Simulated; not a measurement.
Neutral moscovium, configuration [Rn] 5f14 6d8 7s2 7p3 7d2 (a chosen configuration; the ground configuration is not known). All-electron calculation, scalar-relativistic Kohn-Sham, BP86, spin-polarised, spherical densities, point nucleus; open shells are filled with parallel spins first (spin-orbit coupling, left out, can overturn this in heavy ions). Program: a radial shooting solver on a logarithmic mesh with Libxc functionals.

Normalised radial functions P(r) = r R(r), r in bohr:

r,7s up,7p down
0.0007229,0.0667,0.0016
0.000862,0.0716,0.0021
0.00102,0.0761,0.0027
0.001206,0.0805,0.0035
0.001427,0.0845,0.0045
0.001688,0.0880,0.0057
0.001997,0.0905,0.0073
0.002362,0.0919,0.0094
0.002794,0.0917,0.0119
0.003332,0.0892,0.0153
0.003941,0.0841,0.0193
0.004662,0.0757,0.0242
0.005515,0.0637,0.0301
0.006524,0.0474,0.0372
0.007718,0.0268,0.0454
0.00913,0.0020,0.0546
0.0108,-0.0263,0.0645
0.01288,-0.0577,0.0750
0.01523,-0.0868,0.0840
0.01802,-0.1109,0.0905
0.02132,-0.1253,0.0924
0.02522,-0.1246,0.0873
0.02983,-0.1041,0.0729
0.03529,-0.0616,0.0474
0.04174,0.0003,0.0109
0.04978,0.0758,-0.0357
0.05888,0.1403,-0.0805
0.06965,0.1748,-0.1142
0.0824,0.1584,-0.1231
0.09747,0.0824,-0.0965
0.1153,-0.0391,-0.0327
0.1364,-0.1646,0.0542
0.1613,-0.2354,0.1339
0.1924,-0.1965,0.1682
0.2276,-0.0455,0.1251
0.2692,0.1575,0.0114
0.3185,0.3055,-0.1284
0.3767,0.2988,-0.2237
0.4457,0.1110,-0.2129
0.5272,-0.1780,-0.0824
0.6236,-0.4165,0.1170
0.7436,-0.4628,0.2991
0.8797,-0.2661,0.3569
1.041,0.0970,0.2622
1.231,0.4883,0.0390
1.456,0.7724,-0.2417
1.723,0.8766,-0.4959
2.038,0.8071,-0.6587
2.41,0.6263,-0.7040
2.874,0.4039,-0.6401
3.4,0.2243,-0.5126
4.022,0.1045,-0.3645
4.758,0.0401,-0.2298
5.628,0.0124,-0.1274
6.658,0.0030,-0.0612
7.876,0.0005,-0.0249
9.316,0.0001,-0.0084
11.11,0.0000,-0.0021
13.14,0.0000,-0.0004
15.55,0.0000,-0.0001
18.39,0.0000,0.0000

7s up: eigenvalue -29.606 eV, 6 radial nodes at r = 0.00924, 0.0417, 0.110, 0.237, 0.477, 0.999 bohr, <r> = 1.92 bohr, 90 % of the charge inside 2.72 bohr. 7p down (empty): eigenvalue -8.873 eV, 5 radial nodes at r = 0.0436, 0.123, 0.273, 0.567, 1.26 bohr, <r> = 2.76 bohr, 90 % of the charge inside 4.04 bohr.

Timing: the run behind this needed 0.56 s on one thread of Arm Neoverse N1. The host was shared with other jobs, which can slow a run.
